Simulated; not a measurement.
Isomers of C2H10B4Si (singlet), relaxed with PBE-D4/def2-SVP; total energies from the program at PBE-QIDH/def2-TZVP.

```csv
isomer,description,energy (Eh)
A,"nido-2,3-C2B4H8 (SiH3 for H, site b on B) (C₂H₁₀B₄Si)",-470.70188
B,"nido-2,3-C2B4H8 (SiH3 for H, site c on C) (C₂H₁₀B₄Si)",-470.70390
C,"nido-2,3-C2B4H8 (SiH3 for H, site d on B) (C₂H₁₀B₄Si)",-470.70418
D,"nido-2,3-C2B4H8 (SiH3 for H, site a on B) (C2H10B4Si)",-470.70259
```

Correlated methods freeze 11 core orbitals.

Q: Work out the relative energies (1 Eh = 2625.5 kJ/mol) and the Boltzmann populations at 1200 K from electronic energies alone (R = 8.314 J/mol/K).

A: ΔE: A 6.0, B 0.7, C 0.0, D 4.2 kJ/mol. RT = 9.98 kJ/mol. Factors exp(−ΔE/RT): A 0.548, B 0.932, C 1, D 0.656; sum 3.136. Populations: A 17.5 %, B 29.7 %, C 31.9 %, D 20.9 %. Zero-point energy, vibrational entropy and symmetry numbers are left out and can shift these; an error of 4 kJ/mol changes a ratio by a factor of 1.5. Over the other density-functional and correlated levels in def2 sets, the gap between C and B ranges from -4 to 8 kJ/mol.

Time and hardware: 4 timed runs behind this (inputs of 17 atoms) took 10 to 11 s of wall time each, on 4 threads of Arm Neoverse V1. Launch command: `dft run in.yaml --threads 4 --pin off --events-out ev --progress --plain --max-ram 4787MiB`. The hosts were shared, and the program was a development build.
